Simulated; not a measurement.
Reaction (redistribution): `[SiH3]OC[SiH2]S` + `ClC[TeH]` → `S[SiH2][TeH]` + `[SiH3]OCCCl`

Program: an electronic-structure code. Geometries: PBE0-D4/def2-TZVP. ΔE: electronic, gas phase. CBS: MP2 limit from def2 TZ/QZ plus the TZ coupled-cluster correction, frozen cores. def2 core potentials past Kr. For Te outer-core shells are correlated without core-valence functions, which leaves a few kJ/mol of doubt a bond. One conformer a species, not always the lowest.

```tsv
species	CCSD(T)/CBS(def2) energy (Eh)
`[SiH3]OC[SiH2]S`	-1094.01738
`ClC[TeH]`	-767.34295
`S[SiH2][TeH]`	-957.02579
`[SiH3]OCCCl`	-904.37123
```

Task: Work out ΔE.

Result: ΔE = (-957.02579) + (-904.37123) − (-1094.01738) − (-767.34295) = -0.03669 Eh = -23.0 kcal/mol.

Largest T1 diagnostic among the species: 0.012.

In def2-TZVPP, CCSD(T) changes the Hartree–Fock value by +3.6 kcal/mol (the triples alone add +0.5 kcal/mol) and MP2 changes it by +3.1 kcal/mol. From PBE to PBE0 (25 % exact exchange), in def2-TZVPP and without D4, ΔE moves by −1.6 kcal/mol.

Wall-clock times of runs on species here: CCSD(T)/def2-TZVPP single point (4 runs), 51 s to 7.1 min each. They ran on 2 to 4 threads of Arm Neoverse V1 or Arm Neoverse V2 (where recorded). Some shared hosts; development build.
